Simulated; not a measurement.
Species: No0.5+. Configuration: [Rn] 5f12.5 6d1 7s2 (fractional occupations, a model configuration).

Method: scalar-relativistic Kohn-Sham, SCAN, spin-unpolarised, spherical densities, finite nucleus; meta-GGA in the generalised Kohn-Sham scheme; Fermi nuclear charge, rms radius 5.9 fm (estimated from 0.836 A^(1/3) + 0.57 fm); computed with a radial shooting solver on a logarithmic mesh with Libxc functionals.

Energy parts (hartree):
| part | energy |
|---|---|
| total | -36546.4991 |
| kinetic | 45167.7047 |
| electron-nucleus | -94505.4034 |
| Hartree | 13363.4672 |
| exchange-correlation | -572.2675 |

Orbitals (lengths in bohr, moments of r in powers of bohr; r(max) is where P^2 peaks):
orbital	occ.	eigenvalue (hartree)	r(max)
1s	2	-5516.146	0.006631
2s	2	-1076.602	0.04081
2p	6	-856.9140	0.03612
3s	2	-281.3829	0.1165
3p	6	-221.6189	0.1220
3d	10	-177.7483	0.1005
4s	2	-76.40106	0.2584
4p	6	-56.92334	0.2812
4d	10	-40.12294	0.2837
4f	14	-23.40439	0.2423
5s	2	-18.03302	0.5238
5p	6	-11.76926	0.5888
5d	10	-5.93795	0.6530
6s	2	-2.70924	1.093
6p	6	-1.28112	1.333
5f	12.5	-0.63710	0.7779
7s	2	-0.31289	2.825
6d	1	-0.19530	1.935

The highest occupied level is 6d at -5.314 eV. Summed over all electrons, <r^2> = 79.36 bohr^2, which gives a Langevin (diamagnetic) susceptibility term of -62.9 x 10^-6 cm^3/mol. The density falls to 0.001 e/bohr^3 at r = 4.79 bohr. The electron density at the nucleus is 1.636e+07 e/bohr^3 (large components only).

Time and hardware: the run behind this took 0.13 s on one thread (processor not recorded).
